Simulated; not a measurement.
The cluster Sn3H6. Total charge 0; singlet. Geometry relaxed at PBE0-D4/def2-SVP.

```xyz
9

Sn    0.641   -0.479    1.091
Sn   -0.715   -1.065   -1.903
Sn   -0.048    1.495   -0.740
H     0.196   -1.769   -0.213
H     2.231   -1.088    1.319
H    -1.157    2.544    0.044
H     1.393    2.375   -1.063
H    -0.376   -1.069    2.339
H    -2.166   -0.943   -0.875
```

In the def2 sets Sn takes a core potential; there is no spin–orbit coupling. The structure comes from a short search, and lower isomers may exist.

Q: Estimate the harmonic wavenumbers at RKS PBE0-D4/def2-SVP (unscaled). Is this a minimum?

A: 112, 152, 178, 197, 261, 278, 379, 432, 447, 510, 522, 706, 717, 724, 1027, 1318, 1713, 1896, 1901, 1908, 1924 cm⁻¹. Yes, no mode is imaginary beyond noise. Zero-point energy 103.5 kJ/mol. It took 78 s on 4 threads of Arm Neoverse V2 on a shared host.
